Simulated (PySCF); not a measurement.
A PySCF script (with the pyscf-properties extension) for the NMR shieldings of `InChI=1S/C7H7NSSi/c9-5-7(10)6-1-3-8-4-2-6/h1-4H,10H3`, on a GFN2-xTB geometry:

```python
import basis_set_exchange as bse
import numpy as np
from pyscf import gto, dft
from pyscf.prop import nmr

atoms = """
Si    2.564161   -0.694893    0.060131
C     1.154283    0.593921    0.067371
C     1.565304    1.825538    0.140225
S     2.199823    3.244694    0.230424
C    -0.236193    0.185448   -0.001589
C    -0.616919   -1.154838   -0.079331
C    -1.963837   -1.465374   -0.140600
N    -2.929788   -0.562418   -0.131669
C    -2.574041    0.710725   -0.059082
C    -1.262151    1.138069    0.007664
H     2.373907   -1.557055    1.227685
H     3.834099    0.018098    0.141943
H     2.465546   -1.447156   -1.191679
H     0.123050   -1.940810   -0.091037
H    -2.289591   -2.495914   -0.201330
H    -3.388140    1.423929   -0.054949
H    -1.026511    2.190068    0.065913
"""
names = dict.fromkeys(["Si", "C", "S", "N", "H"], "pcSseg-1")
basis = {el: gto.basis.parse(bse.get_basis(n, elements=[el], fmt="nwchem")) for el, n in names.items()}
mol = gto.M(atom=atoms, basis=basis, charge=0, verbose=0)
mf = dft.RKS(mol, xc="PBE0")
mf.grids.level = 2
mf.grids.alignment = dft.numint.BLKSIZE   # the property module wants whole blocks of grid points
mf.conv_tol = 1e-9
mf.kernel()

calc = nmr.RKS(mf)   # GIAO
C = mf.mo_coeff
Co = C[:, mf.mo_occ > 0]
resp = mf.gen_response(singlet=True, hermi=2)
def vind(x):   # induced exchange potential for any number of trial vectors
    d = np.einsum("pi,xij,qj->xpq", C, 2 * x.reshape(-1, C.shape[1], Co.shape[1]), Co, optimize=True)
    return np.einsum("xpq,pi,qj->xij", resp(d - d.transpose(0, 2, 1)), C, Co, optimize=True).ravel()
mo1, _ = nmr.rhf.solve_mo1(calc, with_cphf=vind)
sigma = calc.kernel(mo1)
for i, s in enumerate(sigma):   # ppm
    print("%2d %-2s %9.2f" % (i, mol.atom_pure_symbol(i), np.trace(s) / 3))
```

Problem. What does it print?

Solution. 
```
 0 Si    405.86
 1 C     125.28
 2 C     -61.57
 3 S     244.05
 4 C      41.88
 5 C      64.90
 6 C      30.86
 7 N     -85.28
 8 C      30.91
 9 C      55.55
10 H      26.84
11 H      27.35
12 H      26.83
13 H      25.06
14 H      22.89
15 H      22.85
16 H      24.14
```

These numbers come from an equivalent density-fitted implementation of the same equations, which agrees with the script to about 0.01 ppm for H and up to a few tenths of a ppm for heavy atoms, so last digits may differ.

Problem. Turn these shieldings into chemical shifts. δ = σ(ref) − σ, references computed at the same level: 29Si (σ = 349.16 ppm) and 13C (σ = 186.93 ppm) and 1H (σ = 31.72 ppm) vs TMS; 33S (σ = 503.73 ppm) against CS2; 15N (σ = 267.73 ppm) vs NH3.

Solution. Averaging equivalent atoms: Si 0: -56.7; C 2: 248.5; C 6/8: 156.0; C 4: 145.0; C 5/9: 126.7; C 1: 61.6; S 3: 260; N 7: 353.0; H 14/15: 8.85; H 13/16: 7.12; H 10/11/12: 4.71 ppm. Experimental scales use liquid or dissolved standards, which lie at an offset from isolated NH3 (liquid NH3: subtract about 20 ppm). Unscaled 15N shifts of sp2 nitrogen come out 20 to 40 ppm too high even then.

Size and cost of the density-fitted run: 219 basis functions, 24 s wall time on 1 thread of an AMD EPYC 9R45 96-Core, shared host; peak memory 0.97 GiB.
